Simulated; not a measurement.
Starting geometry of a relaxation: H3Si2 (intended: SMILES [SiH][SiH2]), torsions set: H3-Si1-Si2-H4 = 90 deg.

```xyz
5

Si     1.2863    -1.0271    -0.1008
Si    -0.6584     0.0060    -0.1259
H      2.2684     0.1216    -0.1708
H     -1.8123     0.5782    -0.8615
H     -1.0840     0.3215     1.2591
```
Charge 0, spin multiplicity 2.

Question: Does this structure survive relaxation with PBE/def2-TZVP, unrestricted as run, and what comes out?

Answer: After 13 energy evaluations the energy has fallen by 19.4 kcal/mol and the intended bonds are there. The end point (C1): minimum. The set torsions now read 33°.

Final geometry:
```xyz
5

Si     1.4639    -0.8776     0.3190
Si    -0.5545     0.1796     0.2400
H      1.9466    -0.0266    -0.8642
H     -1.2460     0.6940    -0.9923
H     -1.6100     0.0307     1.2977
```

At the end point <S²> = 0.77. Bonds are judged by distance (1.2 times the sum of covalent radii, 1.32 for bridging hydrogen, 1.5 where pieces are held stiffly; atoms across a flat four-ring of two O, N, S or halogen bridges, and doubly bridged s-block atoms, are not joined).
